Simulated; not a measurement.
Reaction (ligand exchange at a B–C bond): `B/C=C(\C)O` + `CC(C)N` → `BNC(C)C` + `C=C(C)O`

Program: an electronic-structure code. Geometries: PBE0-D4/def2-TZVP. ΔE: electronic, gas phase. CBS: MP2 limit from def2 TZ/QZ plus the TZ coupled-cluster correction, frozen cores. DFT in def2-TZVPP. B3LYP here is the variant with VWN-RPA as its local correlation; programs differ in this. One conformer a species, not always the lowest.

```tsv
level	ΔE (kJ/mol)
B3LYP-D4	-110.9
PBE	-105.0
PBE0	-106.7
HF/def2-TZVPP	-112.0
MP2/def2-TZVPP	-112.7
CCSD/def2-TZVPP	-115.1
MP2/def2-QZVPP	-111.7
HF/CBS(def2)	-111.5
```

Task: What does CCSD(T)/CBS give? (An estimate is asked.)

Result: Computed: -112.6 kJ/mol. The listed levels differ from it by 1.7, 7.6, 5.9, 0.6, -0.1, -2.5, 0.9, 1.1 kJ/mol.

Largest T1 diagnostic among the species: 0.013.

CCSD(T)/CBS has its own doubt, a few kJ/mol and more with outer-core shells, so smaller differences from it don't rank the levels.

Wall times of runs on species here: PBE0-D4/def2-TZVP vibrational analysis (3 runs), 61 s to 2.9 min each. They ran on 4 threads of Arm Neoverse V1 or Arm Neoverse V2. Shared hosts; development build.
